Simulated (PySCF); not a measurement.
PySCF input for C₅H₁₂S₂, SMILES C(CCSC)SC, PBE/def2-SVP. The structure is a stationary point at PBE0-D3(BJ)/def2-SVP. Other conformers were not sampled.

```python
import numpy as np
from pyscf import gto, scf, dft, lo
from pyscf.data import radii
from pyscf.prop.polarizability import rks as pol

mol = gto.M(
    atom='''
    C    -4.01167206   -0.00000000    0.66559880
    S    -2.72740401    0.00000000   -0.59869762
    C    -1.26038834   -0.00000000    0.46680553
    C    -0.00000000    0.00000000   -0.38319192
    C     1.26038833   -0.00000000    0.46680553
    S     2.72740402    0.00000000   -0.59869762
    C     4.01167205   -0.00000000    0.66559881
    H    -3.95623397   -0.89895652    1.29880426
    H    -3.95623397    0.89895652    1.29880426
    H    -4.97833818   -0.00000000    0.14303049
    H    -1.28532742    0.89061207    1.11818595
    H    -1.28532742   -0.89061207    1.11818595
    H    -0.00000000   -0.88384868   -1.04269928
    H    -0.00000000    0.88384868   -1.04269928
    H     1.28532741    0.89061207    1.11818595
    H     1.28532741   -0.89061207    1.11818595
    H     3.95623397   -0.89895652    1.29880427
    H     3.95623397    0.89895652    1.29880427
    H     4.97833818   -0.00000000    0.14303050
    ''',
    basis='def2-SVP',
    charge=0,
    spin=0,
    symmetry=True,
    max_memory=1600,
    verbose=4,
)
mf = dft.RKS(mol, xc='pbe').density_fit(auxbasis='def2-universal-jkfit')
mf.grids.level = 3
mf.conv_tol = 1e-10
mf.max_cycle = 100
mf.kernel()
mf.analyze()

# [left out here: the lines that compute and print the populations, bond orders and multipoles]
```

It prints:

```
PySCF version 2.14.0

[INPUT] verbose = 4
[INPUT] num. atoms = 19
[INPUT] num. electrons = 74
[INPUT] charge = 0
[INPUT] spin (= nelec alpha-beta = 2S) = 0
[INPUT] symmetry True subgroup None
[INPUT] Mole.unit = angstrom
[INPUT] Symbol           X                Y                Z      unit          X                Y                Z       unit  Magmom
[INPUT]  1 C     -4.011672060000   0.000000000000   0.665598800000 AA   -7.580961494970   0.000000000000   1.257799440839 Bohr   0.0
[INPUT]  2 S     -2.727404010000   0.000000000000  -0.598697620000 AA   -5.154046609941   0.000000000000  -1.131374533229 Bohr   0.0
[INPUT]  3 C     -1.260388340000   0.000000000000   0.466805530000 AA   -2.381788773195   0.000000000000   0.882134605132 Bohr   0.0
[INPUT]  4 C      0.000000000000   0.000000000000  -0.383191920000 AA    0.000000000000   0.000000000000  -0.724127781946 Bohr   0.0
[INPUT]  5 C      1.260388330000   0.000000000000   0.466805530000 AA    2.381788754298   0.000000000000   0.882134605132 Bohr   0.0
[INPUT]  6 S      2.727404020000   0.000000000000  -0.598697620000 AA    5.154046628838   0.000000000000  -1.131374533229 Bohr   0.0
[INPUT]  7 C      4.011672050000   0.000000000000   0.665598810000 AA    7.580961476072   0.000000000000   1.257799459736 Bohr   0.0
[INPUT]  8 H     -3.956233970000  -0.898956520000   1.298804260000 AA   -7.476198688001  -1.698781620692   2.454384340818 Bohr   0.0
[INPUT]  9 H     -3.956233970000   0.898956520000   1.298804260000 AA   -7.476198688001   1.698781620692   2.454384340818 Bohr   0.0
[INPUT] 10 H     -4.978338180000   0.000000000000   0.143030490000 AA   -9.407695715666   0.000000000000   0.270288453562 Bohr   0.0
[INPUT] 11 H     -1.285327420000   0.890612070000   1.118185950000 AA   -2.428916804194   1.683012895532   2.113065201837 Bohr   0.0
[INPUT] 12 H     -1.285327420000  -0.890612070000   1.118185950000 AA   -2.428916804194  -1.683012895532   2.113065201837 Bohr   0.0
[...]
MO #123 (A1 #44), energy= 1.70077398240448 occ= 0
MO #124 (B2 #23), energy= 1.72149050518816 occ= 0
MO #125 (B1 #39), energy= 1.73834900245217 occ= 0
MO #126 (A2 #20), energy= 1.76393379655563 occ= 0
MO #127 (A1 #45), energy= 1.76778120288654 occ= 0
MO #128 (B2 #24), energy= 1.76798631255439 occ= 0
MO #129 (B1 #40), energy= 1.78331944971676 occ= 0
MO #130 (A1 #46), energy= 1.82535762348667 occ= 0
MO #131 (B2 #25), energy= 1.82839779899588 occ= 0
MO #132 (B1 #41), energy= 1.84761274274481 occ= 0
MO #133 (A1 #47), energy= 1.85456590898537 occ= 0
MO #134 (A2 #21), energy= 1.88077575432477 occ= 0
MO #135 (B1 #42), energy= 1.89505677682573 occ= 0
MO #136 (B2 #26), energy= 1.89533224682879 occ= 0
MO #137 (A1 #48), energy= 1.92617245045066 occ= 0
MO #138 (A2 #22), energy= 1.96103667821962 occ= 0
MO #139 (A1 #49), energy= 1.98761834861033 occ= 0
MO #140 (B1 #43), energy= 2.02831982315417 occ= 0
MO #141 (B1 #44), energy= 2.14522861003509 occ= 0
MO #142 (A1 #50), energy= 2.1461216187072 occ= 0
MO #143 (B2 #27), energy= 2.20098997714683 occ= 0
MO #144 (B1 #45), energy= 2.21766000433974 occ= 0
MO #145 (A1 #51), energy= 2.25769083511291 occ= 0
MO #146 (A1 #52), energy= 2.30893472170927 occ= 0
MO #147 (A2 #23), energy= 2.32782034098486 occ= 0
MO #148 (B2 #28), energy= 2.3298740987295 occ= 0
MO #149 (B1 #46), energy= 2.34711879317836 occ= 0
MO #150 (A1 #53), energy= 2.35417202345103 occ= 0
MO #151 (B1 #47), energy= 2.36619293611422 occ= 0
MO #152 (A2 #24), energy= 2.44812466242895 occ= 0
MO #153 (A1 #54), energy= 2.47590385282131 occ= 0
MO #154 (B1 #48), energy= 2.52273993730465 occ= 0
MO #155 (A1 #55), energy= 2.58878472707971 occ= 0
MO #156 (B1 #49), energy= 2.60028160108451 occ= 0
MO #157 (A1 #56), energy= 2.70512765077369 occ= 0
MO #158 (B1 #50), energy= 2.75166983602384 occ= 0
MO #159 (B2 #29), energy= 2.77441808882448 occ= 0
MO #160 (A2 #25), energy= 2.79880633616453 occ= 0
MO #161 (B2 #30), energy= 2.80147178366853 occ= 0
MO #162 (A1 #57), energy= 2.82719373827744 occ= 0
MO #163 (B1 #51), energy= 2.83395315225682 occ= 0
MO #164 (A1 #58), energy= 2.88545484188386 occ= 0
MO #165 (A2 #26), energy= 2.93098102365477 occ= 0
MO #166 (B2 #31), energy= 2.96639725388871 occ= 0
 ** Mulliken pop on meta-lowdin orthogonal AOs  **
 ** Mulliken pop  **
pop of  0 C 1s            1.99982
pop of  0 C 2s            1.05528
pop of  0 C 3s            0.00378
pop of  0 C 2px           1.07133
pop of  0 C 2py           1.13971
pop of  0 C 2pz           1.06684
pop of  0 C 3px           0.00274
pop of  0 C 3py           0.00329
pop of  0 C 3pz           0.00341
pop of  0 C 3dxy          0.00043
pop of  0 C 3dyz          0.00141
pop of  0 C 3dz^2         0.00029
pop of  0 C 3dxz          0.00175
pop of  0 C 3dx2-y2       0.00120
pop of  1 S 1s            2.00000
pop of  1 S 2s            1.99976
pop of  1 S 3s            1.71669
pop of  1 S 4s            0.00595
pop of  1 S 2px           1.99978
pop of  1 S 2py           1.99991
pop of  1 S 2pz           1.99983
pop of  1 S 3px           0.95298
pop of  1 S 3py           1.94583
pop of  1 S 3pz           1.32649
pop of  1 S 4px           0.00805
pop of  1 S 4py           0.00191
pop of  1 S 4pz           0.00219
pop of  1 S 3dxy          0.00159
pop of  1 S 3dyz          0.00254
pop of  1 S 3dz^2         0.00413
pop of  1 S 3dxz          0.01083
pop of  1 S 3dx2-y2       0.00466
pop of  2 C 1s            1.99981
pop of  2 C 2s            1.03482
pop of  2 C 3s            0.00323
pop of  2 C 2px           0.99010
pop of  2 C 2py           1.12690
pop of  2 C 2pz           1.04914
pop of  2 C 3px           0.00213
pop of  2 C 3py           0.00305
pop of  2 C 3pz           0.00269
pop of  2 C 3dxy          0.00078
pop of  2 C 3dyz          0.00150
pop of  2 C 3dz^2         0.00030
pop of  2 C 3dxz          0.00157
pop of  2 C 3dx2-y2       0.00119
pop of  3 C 1s            1.99981
pop of  3 C 2s            0.98743
pop of  3 C 3s            0.00336
pop of  3 C 2px           0.98623
pop of  3 C 2py           1.12290
pop of  3 C 2pz           1.05503
pop of  3 C 3px           0.00304
pop of  3 C 3py           0.00321
pop of  3 C 3pz           0.00328
pop of  3 C 3dxy          0.00028
pop of  3 C 3dyz          0.00130
pop of  3 C 3dz^2         0.00023
pop of  3 C 3dxz          0.00076
pop of  3 C 3dx2-y2       0.00092
pop of  4 C 1s            1.99981
pop of  4 C 2s            1.03482
pop of  4 C 3s            0.00323
pop of  4 C 2px           0.99010
pop of  4 C 2py           1.12690
pop of  4 C 2pz           1.04914
pop of  4 C 3px           0.00213
pop of  4 C 3py           0.00305
pop of  4 C 3pz           0.00269
pop of  4 C 3dxy          0.00078
pop of  4 C 3dyz          0.00150
pop of  4 C 3dz^2         0.00030
pop of  4 C 3dxz          0.00157
pop of  4 C 3dx2-y2       0.00119
pop of  5 S 1s            2.00000
pop of  5 S 2s            1.99976
pop of  5 S 3s            1.71669
pop of  5 S 4s            0.00595
pop of  5 S 2px           1.99978
pop of  5 S 2py           1.99991
pop of  5 S 2pz           1.99983
pop of  5 S 3px           0.95298
pop of  5 S 3py           1.94583
pop of  5 S 3pz           1.32649
pop of  5 S 4px           0.00805
pop of  5 S 4py           0.00191
pop of  5 S 4pz           0.00219
pop of  5 S 3dxy          0.00159
pop of  5 S 3dyz          0.00254
pop of  5 S 3dz^2         0.00413
pop of  5 S 3dxz          0.01083
pop of  5 S 3dx2-y2       0.00466
pop of  6 C 1s            1.99982
pop of  6 C 2s            1.05528
pop of  6 C 3s            0.00378
pop of  6 C 2px           1.07133
pop of  6 C 2py           1.13971
pop of  6 C 2pz           1.06684
pop of  6 C 3px           0.00274
pop of  6 C 3py           0.00329
pop of  6 C 3pz           0.00341
pop of  6 C 3dxy          0.00043
pop of  6 C 3dyz          0.00141
pop of  6 C 3dz^2         0.00029
pop of  6 C 3dxz          0.00175
pop of  6 C 3dx2-y2       0.00120
pop of  7 H 1s            0.88406
pop of  7 H 2s            0.00726
pop of  7 H 2px           0.00008
pop of  7 H 2py           0.00066
pop of  7 H 2pz           0.00032
pop of  8 H 1s            0.88406
pop of  8 H 2s            0.00726
pop of  8 H 2px           0.00008
pop of  8 H 2py           0.00066
pop of  8 H 2pz           0.00032
pop of  9 H 1s            0.86640
pop of  9 H 2s            0.00769
pop of  9 H 2px           0.00078
pop of  9 H 2py           0.00005
pop of  9 H 2pz           0.00019
pop of  10 H 1s           0.89532
pop of  10 H 2s           0.00697
pop of  10 H 2px          0.00014
pop of  10 H 2py          0.00063
pop of  10 H 2pz          0.00035
pop of  11 H 1s           0.89532
pop of  11 H 2s           0.00697
pop of  11 H 2px          0.00014
pop of  11 H 2py          0.00063
pop of  11 H 2pz          0.00035
pop of  12 H 1s           0.88810
pop of  12 H 2s           0.00870
pop of  12 H 2px          0.00008
pop of  12 H 2py          0.00057
pop of  12 H 2pz          0.00043
pop of  13 H 1s           0.88810
pop of  13 H 2s           0.00870
pop of  13 H 2px          0.00008
pop of  13 H 2py          0.00057
pop of  13 H 2pz          0.00043
pop of  14 H 1s           0.89532
pop of  14 H 2s           0.00697
pop of  14 H 2px          0.00014
pop of  14 H 2py          0.00063
pop of  14 H 2pz          0.00035
pop of  15 H 1s           0.89532
pop of  15 H 2s           0.00697
pop of  15 H 2px          0.00014
pop of  15 H 2py          0.00063
pop of  15 H 2pz          0.00035
pop of  16 H 1s           0.88406
pop of  16 H 2s           0.00726
pop of  16 H 2px          0.00008
pop of  16 H 2py          0.00066
pop of  16 H 2pz          0.00032
pop of  17 H 1s           0.88406
pop of  17 H 2s           0.00726
pop of  17 H 2px          0.00008
pop of  17 H 2py          0.00066
pop of  17 H 2pz          0.00032
pop of  18 H 1s           0.86640
pop of  18 H 2s           0.00769
pop of  18 H 2px          0.00078
pop of  18 H 2py          0.00005
pop of  18 H 2pz          0.00019
 [note: PySCF takes these on meta-Lowdin orbitals]
 ** Mulliken atomic charges  **
charge of    0C =     -0.35125
charge of    1S =      0.01690
charge of    2C =     -0.21721
charge of    3C =     -0.16777
charge of    4C =     -0.21721
charge of    5S =      0.01690
charge of    6C =     -0.35125
charge of    7H =      0.10763
charge of    8H =      0.10763
charge of    9H =      0.12489
charge of   10H =      0.09659
charge of   11H =      0.09659
charge of   12H =      0.10212
charge of   13H =      0.10212
charge of   14H =      0.09659
charge of   15H =      0.09659
charge of   16H =      0.10763
charge of   17H =      0.10763
charge of   18H =      0.12489
Dipole moment(X, Y, Z, Debye):  0.00000,  0.00000,  2.79842
Mulliken charges [-0.1177 -0.1052 -0.1211  0.0213 -0.1211 -0.1052 -0.1177  0.0631  0.0631
  0.0688  0.0493  0.0493  0.0398  0.0398  0.0493  0.0493  0.0631  0.0631
  0.0688] spin [0. 0. 0. 0. 0. 0. 0. 0. 0. 0. 0. 0. 0. 0. 0. 0. 0. 0. 0.]
lowdin charges [-0.1803  0.2077 -0.144  -0.0738 -0.144   0.2077 -0.1803  0.0241  0.0241
  0.0358  0.0197  0.0197  0.0302  0.0302  0.0197  0.0197  0.0241  0.0241
  0.0358] spin [0. 0. 0. 0. 0. 0. 0. 0. 0. 0. 0. 0. 0. 0. 0. 0. 0. 0. 0.]
meta_lowdin charges [-0.3513  0.0169 -0.2172 -0.1678 -0.2172  0.0169 -0.3513  0.1076  0.1076
  0.1249  0.0966  0.0966  0.1021  0.1021  0.0966  0.0966  0.1076  0.1076
  0.1249] spin [0. 0. 0. 0. 0. 0. 0. 0. 0. 0. 0. 0. 0. 0. 0. 0. 0. 0. 0.]
IAO charges [-0.4925  0.092  -0.3209 -0.2447 -0.3209  0.092  -0.4925  0.1407  0.1407
  0.1616  0.13    0.13    0.1407  0.1407  0.13    0.13    0.1407  0.1407
  0.1616] spin [0. 0. 0. 0. 0. 0. 0. 0. 0. 0. 0. 0. 0. 0. 0. 0. 0. 0. 0.]
bond order C1-S2: Mayer 1.031, Wiberg (Lowdin) 1.164
bond order S2-C3: Mayer 1.022, Wiberg (Lowdin) 1.125
bond order C3-C4: Mayer 1.079, Wiberg (Lowdin) 1.059
bond order C4-C5: Mayer 1.079, Wiberg (Lowdin) 1.059
bond order C5-S6: Mayer 1.022, Wiberg (Lowdin) 1.125
bond order S6-C7: Mayer 1.031, Wiberg (Lowdin) 1.164
bond order C1-H8: Mayer 0.962, Wiberg (Lowdin) 0.973
bond order C1-H9: Mayer 0.962, Wiberg (Lowdin) 0.973
bond order C1-H10: Mayer 0.967, Wiberg (Lowdin) 0.974
bond order C3-H11: Mayer 0.936, Wiberg (Lowdin) 0.947
bond order C3-H12: Mayer 0.936, Wiberg (Lowdin) 0.947
bond order C4-H13: Mayer 0.928, Wiberg (Lowdin) 0.930
bond order C4-H14: Mayer 0.928, Wiberg (Lowdin) 0.930
bond order C5-H15: Mayer 0.936, Wiberg (Lowdin) 0.947
bond order C5-H16: Mayer 0.936, Wiberg (Lowdin) 0.947
bond order C7-H17: Mayer 0.962, Wiberg (Lowdin) 0.973
bond order C7-H18: Mayer 0.962, Wiberg (Lowdin) 0.973
bond order C7-H19: Mayer 0.967, Wiberg (Lowdin) 0.974
dipole / D [ 0.     -0.      2.7984] traceless quadrupole (Buckingham) / D A [[ 7.3054 -0.      0.    ]
 [-0.     -3.9623 -0.    ]
 [ 0.     -0.     -3.3431]]
ESP charges [-0.3995 -0.162  -0.2235 -0.0692 -0.2235 -0.162  -0.3995  0.138   0.138
  0.183   0.1279  0.1279  0.1048  0.1048  0.1279  0.1279  0.138   0.138
  0.183 ]
Isotropic polarizability 91.6113906738
Polarizability anisotropy 59.0688873592
```

The run converged.
